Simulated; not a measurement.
A set of 12 reactions (redistribution), with CCSD(T)/CBS values in kJ/mol:

| reaction | ΔE |
| --- | --- |
| `[BH2][AlH][CH3]` + `[CH3][AlH][O][SiH2]C` → `[BH2][AlH][O][SiH2]C` + `[CH3][AlH][CH3]` | 3.3 |
| `C[O][Ge][SH]` + `O[SiH2]N[SiH2]Cl` → `[SH][Ge][Cl]` + `CO[SiH2]N[SiH2]O` | -35.0 |
| `CBC1=CB1` + `C[NH][AlH][F]` → `C[BH][AlH][F]` + `CNC1=CB1` | 179.7 |
| `F[SiH](F)Br` + `O=C([SiH3])C=[Se]` → `O=C([SiH3])[SiH](F)F` + `[Se]=CBr` | 172.7 |
| `[SiH3]NBS` + `C[O][AlH][CH2]F` → `C[O][AlH][BH]S` + `FCN[SiH3]` | 142.8 |
| `[SiH3]NBS` + `C[SiH2]BS` → `[SiH3][SiH2]BS` + `CNBS` | 106.1 |
| `C#C[SiH](OC)OC` + `F[SiH]([SiH3])Cl` → `CO[SiH](F)OC` + `C#C[SiH]([SiH3])Cl` | -22.6 |
| `CBI` + `FC([SiH3])S` → `CBC(F)S` + `[SiH3]I` | -33.5 |
| `[OH][W]([OH])([OH])([OH])([Cl])[Cl]` + `O[SiH](F)O[SiH2]F` → `[OH][W]([OH])([OH])([F])([Cl])[Cl]` + `O[SiH](O)O[SiH2]F` | 30.5 |
| `[F][Sn]([F])([F])[O][SiH3]` + `Cl[SiH](Cl)[GeH3]` → `[F][SnH]([F])[O][SiH3]` + `F[Si](Cl)(Cl)[GeH3]` | -112.3 |
| `[F][GeH]([F])[Cl]` + `FC[SiH](F)S` → `[F][Ge]([F])([SH])[Cl]` + `FC[SiH2]F` | 25.7 |
| `O=C=NB(F)Cl` + `FC(F)(F)O[SiH3]` → `FB(Cl)OC(F)(F)F` + `O=C=N[SiH3]` | -5.4 |

Gas-phase electronic energies from the program, PBE0-D4/def2-TZVP geometries. CCSD(T)/CBS adds triple-zeta CCSD(T) − MP2 to the extrapolated MP2 energy (def2 sets, frozen cores). DFT in def2-TZVPP. B3LYP here is the variant with VWN-RPA as its local correlation; programs differ in this. def2 core potentials past Kr. For Br, Ge, I, Se, Sn, W outer-core shells are correlated without core-valence functions, which leaves a few kJ/mol of doubt a bond. Scalar relativity is left out up to krypton. One conformer a species, not always the lowest. Close contacts that the SMILES don't draw, and that count in the energies: S···B 2.17 Å in `CBC(F)S`.

Question: Give the mean, mean absolute and largest difference (level minus CCSD(T)/CBS, kJ/mol) for: PBE-D4, PBE0-D4, B3LYP-D4, ωB97X-V, r2SCAN, MP2/def2-TZVPP, SCS-MP2/def2-TZVPP, CCSD/def2-TZVPP, CCSD(T)/def2-TZVPP, MP2/def2-QZVPP, SCS-MP2/def2-QZVPP, HF/CBS(def2), MP2/CBS(def2), CCSD/CBS(def2). (An estimate is asked.)

Answer: The calculation gave: 
| level | mean | mean absolute | largest |
| --- | --- | --- | --- |
| PBE-D4 | -7.1 | 9.5 | -24.8 |
| PBE0-D4 | -6.1 | 6.6 | -19.4 |
| B3LYP-D4 | -3.9 | 5.0 | -15.3 |
| ωB97X-V | -3.1 | 3.4 | -11.7 |
| r2SCAN | -3.6 | 4.3 | -14.9 |
| MP2/def2-TZVPP | 1.2 | 3.1 | 8.4 |
| SCS-MP2/def2-TZVPP | 0.6 | 2.7 | 7.4 |
| CCSD/def2-TZVPP | -1.5 | 2.2 | -5.4 |
| CCSD(T)/def2-TZVPP | -1.6 | 2.1 | -4.3 |
| MP2/def2-QZVPP | 2.3 | 3.6 | 10.0 |
| SCS-MP2/def2-QZVPP | 1.8 | 2.7 | 9.0 |
| HF/CBS(def2) | 0.2 | 6.3 | 12.8 |
| MP2/CBS(def2) | 2.8 | 4.0 | 10.4 |
| CCSD/CBS(def2) | 0.1 | 1.2 | 2.1 |

The largest T1 diagnostic in the set is 0.022, for `[OH][W]([OH])([OH])([OH])([Cl])[Cl]` (customary mark 0.02).

CCSD(T)/CBS is a level of theory with its own doubt, and the functionals carry their triple-zeta basis error, so these figures describe this set and don't rank the functionals.

Wall-clock times of runs on species here (4 to 15 atoms): PBE-D4/def2-TZVPP single point (47 runs), 0.85 to 7.5 s each on 2 to 8 threads, plus one NVIDIA H100 GPU for 4 of the runs; PBE0-D4/def2-TZVPP single point (47 runs), 1.1 to 12 s each on 2 to 8 threads, plus one NVIDIA H100 GPU for 4 of the runs; wB97X-V/def2-TZVPP single point (47 runs), 2.5 to 23 s each on 2 to 8 threads, plus one NVIDIA H100 GPU for 4 of the runs; MP2/def2-QZVPP single point (47 runs), 2.5 to 41 s each on 2 to 8 threads, plus one NVIDIA H100 GPU for 6 of the runs; CCSD(T)/def2-TZVPP single point (47 runs), 3.9 s to 16 min each on 2 to 8 threads, plus one NVIDIA H100 GPU for 6 of the runs; PBE0-D4/def2-TZVP vibrational analysis (35 runs), 20 s to 3.7 min each on 2 to 8 threads, plus one NVIDIA H100 GPU for 3 of the runs. They ran on various AMD EPYC, Arm Neoverse and Intel Xeon processors (where recorded). Some hosts and some GPUs were shared, so the times are rough. The program was a development build.
